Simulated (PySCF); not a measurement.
## ZnPH3S

The system: ZnPH3S, a small molecule; neutral, singlet. The structure, one conformer, was relaxed in the gas phase by PBE0-D3(BJ)/def2-SVP. No frequency run checks that it is a minimum.

SMILES: [PH2][Zn][SH]

```
atom   x (Å)   y (Å)   z (Å)
  S1   0.639  -0.751   2.475
 Zn2   0.418   0.160   0.497
  P3   0.240   1.155  -1.550
  H4  -0.337  -1.655   2.227
  H5   0.251  -0.116  -2.212
  H6  -1.190   1.175  -1.460
```

Shieldings: GIAO PBE0/pcSseg-2. Shifts are against computed references at the same level: H TMS (σ 31.24 ppm). Core levels by delta-SCF with SCAN, pcX-2 on the ionised atom and pcseg-1 elsewhere, spin-free X2C (2p3/2 is the spin-free 2p value less a third of a first-order spin-orbit splitting); from the vacuum level, for chosen atoms.

Q: Give the shieldings and core levels atom by atom.

A: 
```json
{"atoms": "S1", "bonded to": "1 Zn + 1 H", "σ (ppm)": "725.7", "δ (ppm)": "-", "core level (eV)": "2p3/2 168.77"}
{"atoms": "Zn2", "bonded to": "1 P + 1 S", "σ (ppm)": "1536.7", "δ (ppm)": "-", "core level (eV)": "-"}
{"atoms": "P3", "bonded to": "1 Zn + 2 H", "σ (ppm)": "634.5", "δ (ppm)": "-", "core level (eV)": "2p3/2 136.27"}
{"atoms": "H4", "bonded to": "1 S", "σ (ppm)": "31.30", "δ (ppm)": "-0.06", "core level (eV)": "-"}
{"atoms": "H5 H6", "bonded to": "1 P", "σ (ppm)": "30.24", "δ (ppm)": "1.00", "core level (eV)": "-"}
```

Values are those of this one static structure; atoms that internal rotation interchanges would show their mean in an NMR spectrum.

Q: By CAM-B3LYP/def2-SVPD (TDDFT singlets, Tamm-Dancoff triplets, ionisation by delta-SCF), where does absorption start, and what does vertical ionisation take?

A: The lowest singlet lies at 5.32 eV (f 0.034), the strongest of the first 6 at 6.14 eV (f 0.279), the lowest triplet at 4.76 eV; vertical ionisation takes 9.47 eV.

The 3 runs behind this took 59 s in all, one thread each of Intel Xeon Platinum 8488C on a shared host, launched as `OMP_NUM_THREADS=1 python cluster_run.py task.json out`.
